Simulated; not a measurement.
The gradient vanishes at this geometry of CH4NSi (charge +1).

```xyz
7

C      0.7338    -0.1584    -0.0322
N      1.8591    -0.4014    -0.0815
Si    -1.1502     0.2484     0.0504
H      2.8527    -0.6160    -0.1249
H     -1.1333     1.7243    -0.0985
H     -1.4991    -0.2731     1.3947
H     -1.6629    -0.5237    -1.1080
```
Charge +1, spin multiplicity 1.

Q: Is this stationary point a minimum or a saddle point for PBE/def2-TZVP, restricted as run? Give the evidence from the Hessian.

A: Minimum. Modes (cm⁻¹): 250, 250, 473, 591, 591, 626 (the lowest ones).
